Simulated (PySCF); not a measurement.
Cards and structures have been mixed up. Pair them.

Structures:
1. `CC[Si@@H]1[SiH2][SiH2][SiH2][Si@H]1F`
2. `C=N/N=C(\C)CC`
3. `Cn1nc(Cl)c(C#N)n1`
4. `C1[C@H]([C@H]([SiH2]1)F)C(=O)O`
5. `c1ncsn1`

Card P (geometry GFN2-xTB):
* Rotational constants A, B, C: 2.603, 1.498, 1.281 GHz
* Static isotropic polarisability (CAM-B3LYP/def2-SVPD): 77.4 au
* Strongest line among the 8 lowest singlet transitions (TDDFT CAM-B3LYP/def2-SVPD): S4 at 7.52 eV (165 nm, f = 0.050)
* 13C chemical shifts (computed TMS as zero) by class (GIAO PBE0/pcSseg-1): 177.1 (1 C), 89.7 (1 C), 52.1 (1 C), 6.8 (1 C) ppm
* Dipole moment (CAM-B3LYP/def2-SVPD): 3.11 D
* HOMO energy (CAM-B3LYP/def2-SVPD): -9.45 eV
* Point group: C1

Card Q (geometry GFN2-xTB):
* Rotational constants A, B, C: 1.946, 1.235, 0.759 GHz
* Static isotropic polarisability (B3LYP/def2-SVPD): 86.7 au
* 13C chemical shifts (computed TMS as zero) by class (GIAO PBE0/pcSseg-1): 154.9 (1 C), 126.0 (1 C), 115.4 (1 C), 42.4 (1 C) ppm
* Lowest singlet excitation (TDDFT B3LYP/def2-SVPD): 5.53 eV (224 nm, f = 0.157)
* Strongest line among the 8 lowest singlet transitions (TDDFT B3LYP/def2-SVPD): S6 at 6.76 eV (183 nm, f = 0.250)

Card R (geometry GFN2-xTB):
- Rotational constants A, B, C: 9.125, 5.910, 3.587 GHz
- Static isotropic polarisability (CAM-B3LYP/def2-SVPD): 50.4 au
- Dipole moment (CAM-B3LYP/def2-SVPD): 1.54 D
- Lowest triplet excitation (Tamm–Dancoff) (TDA CAM-B3LYP/def2-SVPD): 4.10 eV
- Point group: Cs
- HOMO energy (CAM-B3LYP/def2-SVPD): -9.50 eV

Card S (geometry GFN2-xTB):
- Rotational constants A, B, C: 0.957, 0.649, 0.473 GHz
- 13C chemical shifts (computed TMS as zero) by class (GIAO PBE0/pcSseg-1): 14.4 (1 C), 4.0 (1 C) ppm
- Point group: C1
- HOMO energy (PBE0/pcSseg-1): -7.59 eV

Card T (geometry GFN2-xTB):
* Rotational constants A, B, C: 6.086, 1.437, 1.283 GHz
* Static isotropic polarisability (B3LYP/def2-SVPD): 84.4 au
* HOMO energy (B3LYP/def2-SVPD): -6.49 eV
* Isotropic shieldings of nuclei other than C and H, by class (GIAO PBE0/pcSseg-1): -144 (1 N), -116 (1 N) ppm
* 13C chemical shifts (computed TMS as zero) by class (GIAO PBE0/pcSseg-1): 136.5 (1 C), 117.7 (1 C), 37.6 (1 C), 14.6 (1 C), 12.5 (1 C) ppm
* Point group: C1
* Strongest line among the 8 lowest singlet transitions (TDDFT B3LYP/def2-SVPD): S4 at 6.00 eV (206 nm, f = 0.418)

Species are written as SMILES; each is one conformer at its optimised geometry, gas phase, non-relativistic unless stated; the electronic structure was computed with PySCF and density fitting. NMR classes are plain means over equivalent atoms (diastereotopic ones count apart unless rotation or inversion swaps them), as if these changed places fast.

**Question.** Which card belongs to which structure?

**Answer.** P = 4, Q = 3, R = 5, S = 1, T = 2. What ties each card to its structure:
- 1 (card S), C2H13FSi5, monoisotopic mass 196.0 u, 8 heavy atoms: 2 C in 2 classes; the least shielded carbon (14.4 ppm) is a methyl carbon; an asymmetric top with C = 0.473 GHz, the lowest such constant on the cards.
- 2 (card T), C5H10N2, monoisotopic mass 98.1 u, 7 heavy atoms: 5 C in 5 classes; the least shielded carbon (136.5 ppm) is a C=N carbon; an asymmetric top with C = 1.283 GHz; polarisability 84.4 au for 54 electrons.
- 3 (card Q), C4H3ClN4, monoisotopic mass 142.0 u, 9 heavy atoms: 4 C in 4 classes; the least shielded carbon (154.9 ppm) is an aromatic C–Cl carbon; an asymmetric top with C = 0.759 GHz; polarisability 86.7 au for 72 electrons.
- 4 (card P), C4H7FO2Si, monoisotopic mass 134.0 u, 8 heavy atoms: 4 C in 4 classes; the least shielded carbon (177.1 ppm) is a carboxylic acid carbon; an asymmetric top with C = 1.281 GHz; polarisability 77.4 au for 70 electrons; dipole 3.11 D.
- 5 (card R), C2H2N2S, monoisotopic mass 86.0 u, 5 heavy atoms: point group Cs; an asymmetric top with C = 3.587 GHz, the highest such constant on the cards; polarisability 50.4 au for 44 electrons; dipole 1.54 D.

Wall time of the runs: TDDFT CAM-B3LYP/def2-SVPD (2 runs, 7 to 15 atoms), 8.7 to 51 s each; PBE0/pcSseg-1 NMR shielding (4 runs, 12 to 21 atoms), 49 to 64 s each; TDDFT B3LYP/def2-SVPD (2 runs, 12 to 17 atoms), 37 s to 1.8 min each. They ran on one thread of various Arm Neoverse and Intel Xeon processors (where recorded). Each time covers all that its run computed. Some hosts were shared with other jobs.
